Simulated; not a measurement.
The numbers below are computed, except where a source is named.
Kinetic energies: the exact non-interacting value of the Kohn-Sham orbitals and orbital-free approximations, in hartree. Species: Og [Rn] 5f14 6d10 7s2 7p6; Rg [Rn] 5f14 6d10 7s1; Mt4+ [Rn] 5f14 6d5. Code: a radial shooting solver on a logarithmic mesh with Libxc functionals. Model: non-relativistic Kohn-Sham, LDA (Slater exchange, Perdew-Wang correlation), spin-polarised, spherical densities, point nucleus. Every spin shell is full or empty, so the densities are truly spherical. Functionals are evaluated on that one density, not self-consistently.

[
 {"functional": "exact", "Og": "46306.8", "Rg": "40060.0", "Mt4+": "38365.2"},
 {"functional": "Thomas-Fermi", "Og": "44418", "Rg": "38400", "Mt4+": "36767"},
 {"functional": "von Weizsacker", "Og": "14373", "Rg": "12689", "Mt4+": "12229"},
 {"functional": "TF + vW", "Og": "58791", "Rg": "51089", "Mt4+": "48996"},
 {"functional": "TF + vW/9", "Og": "46015", "Rg": "39810", "Mt4+": "38126"},
 {"functional": "TF + vW/5", "Og": "47293", "Rg": "40938", "Mt4+": "39213"},
 {"functional": "revAPBEK", "Og": "46375", "Rg": "40127", "Mt4+": "38430"},
 {"functional": "Perdew 92", "Og": "46018", "Rg": "39813", "Mt4+": "38128"},
 {"functional": "DePristo-Kress", "Og": "46206", "Rg": "39980", "Mt4+": "38289"}
]

Cost: 3 timed runs behind this needed 0.5 to 0.54 s of wall time each, on one thread (processor not recorded).
